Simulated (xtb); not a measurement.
HNP (SMILES N#[PH+]), charge +1, singlet, geometry from GFN2-xTB.

xtb was given this input:
```
$ xtb mol.xyz --gfn 2 --chrg 1 --uhf 0 --json

# file mol.xyz
3

N     -0.00000000    -0.00000000    -1.07058933
P      0.00000000     0.00000000     0.38043653
H      0.00000000     0.00000000     1.78757733
```

Problem. What does this run give for the partial charges in atom order, total energy, HOMO-LUMO gap?

Solution. 
```
Property                                           Value
-----------------------------  -------------------------
partial charges in atom order  N1 0.10, P2 0.51, H3 0.39
total energy                                  -5.3763 Eh
HOMO-LUMO gap                                    4.07 eV
```
